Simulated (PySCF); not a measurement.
## Assignment exercise: C₆H₈O₂Si

Molfile (atoms numbered from 1):
```
C6H8O2Si
     RDKit          3D

 17 17  0  0  0  0  0  0  0  0999 V2000
    2.4240    0.2501   -0.7349 C   0  0  0  0  0  0  0  0  0  0  0  0
    1.2471   -0.7317    0.3726 Si  0  0  0  0  0  4  0  0  0  0  0  0
   -0.1589    0.4857    0.9152 C   0  0  0  0  0  0  0  0  0  0  0  0
   -0.9557    0.8930   -0.2803 C   0  0  0  0  0  0  0  0  0  0  0  0
   -0.6349    1.6762   -1.1414 O   0  0  0  0  0  0  0  0  0  0  0  0
   -2.2333    0.1349   -0.2122 C   0  0  0  0  0  0  0  0  0  0  0  0
   -2.3269   -0.5116    0.9495 C   0  0  0  0  0  0  0  0  0  0  0  0
   -1.1215   -0.2554    1.7827 C   0  0  0  0  0  0  0  0  0  0  0  0
   -0.9610   -0.5924    2.9302 O   0  0  0  0  0  0  0  0  0  0  0  0
    2.9509    1.0180   -0.1738 H   0  0  0  0  0  0  0  0  0  0  0  0
    1.8820    0.7458   -1.5365 H   0  0  0  0  0  0  0  0  0  0  0  0
    3.1691   -0.3982   -1.1844 H   0  0  0  0  0  0  0  0  0  0  0  0
    0.6001   -1.8367   -0.3466 H   0  0  0  0  0  0  0  0  0  0  0  0
    1.8753   -1.2106    1.6028 H   0  0  0  0  0  0  0  0  0  0  0  0
    0.3233    1.3221    1.4174 H   0  0  0  0  0  0  0  0  0  0  0  0
   -2.9504    0.1548   -1.0148 H   0  0  0  0  0  0  0  0  0  0  0  0
   -3.1361   -1.1319    1.2940 H   0  0  0  0  0  0  0  0  0  0  0  0
  1  2  1  0
  2  3  1  0
  3  4  1  0
  4  5  2  0
  4  6  1  0
  6  7  2  0
  7  8  1  0
  8  9  2  0
  8  3  1  0
  1 10  1  0
  1 11  1  0
  1 12  1  0
  2 13  1  0
  2 14  1  0
  3 15  1  0
  6 16  1  0
  7 17  1  0
M  END
```

One conformer, no solvent model, relativity neglected, one averaged value for each set of equivalent atoms. Coordinates at the GFN2-xTB level; NMR shieldings at PBE0/pcSseg-1/GIAO; PySCF.

Referencing at the same level of theory: TMS for 13C (σref 186.93), 1H (σref 31.72).

**Question.** Assign these signals to the numbered atoms. 13C{1H} NMR (computed): δ 208.7, 153.7, 50.9, -7.2.

**Answer.** 
| δ (ppm) | atoms | environment | reason |
| --- | --- | --- | --- |
| 208.7 | C4/C8 | ketone carbonyl carbon | the double bond to the heteroatom, with no lone-pair donor beside it, deshields it most |
| 153.7 | C6/C7 | β carbon of a C=C–C=O unit | conjugation with the carbonyl draws π density from the β position |
| 50.9 | C3 | sp3 CH bonded to Si, α to a carbonyl | α to the electron-withdrawing carbonyl group |
| -7.2 | C1 | methyl carbon bonded to Si | an electropositive neighbour leaves it electron-rich and shielded |

**Question.** Assign these signals to the numbered atoms. 1H NMR (300 MHz, computed): δ 7.14 (s, 2H), 4.15 (m, 2H), 2.69 (m, 1H), 0.46 (t, 3H).

**Answer.** 
```tsv
δ (ppm)	atoms	environment	reason
7.14	H16/H17	hydrogen on a β carbon of a C=C–C=O unit	olefinic region
4.15	H13/H14	hydrogen on a silicon bonded to 2 C	–
2.69	H15	hydrogen on an sp3 CH bonded to Si, α to a carbonyl	α to C=O
0.46	H10/H11/H12	hydrogen on a methyl carbon bonded to Si	an electropositive neighbour shields it, as in TMS itself
```

Shifts are as computed. Against solution values, carbons near 30 ppm lie about +3 ppm off and those near 130 ppm about +5 ppm. Of 1211 compounds with measured shifts, 218 miss one by over three times the rms of a fit or turn the order of signals round; such compounds aren't used in these exercises. No couplings were computed; multiplicities are counted from neighbouring protons, with m where these are inequivalent, close in shift, in a saturated or five-membered ring or joined by F or P, and br s for small geminal =CH2 splittings.

Time and hardware: the PBE0/pcSseg-1 NMR shielding run behind this (17 atoms in its input) took 45 s (wall time) on one thread of AMD EPYC 7B13, with a peak memory of 0.93 GiB. The host was shared with other jobs.
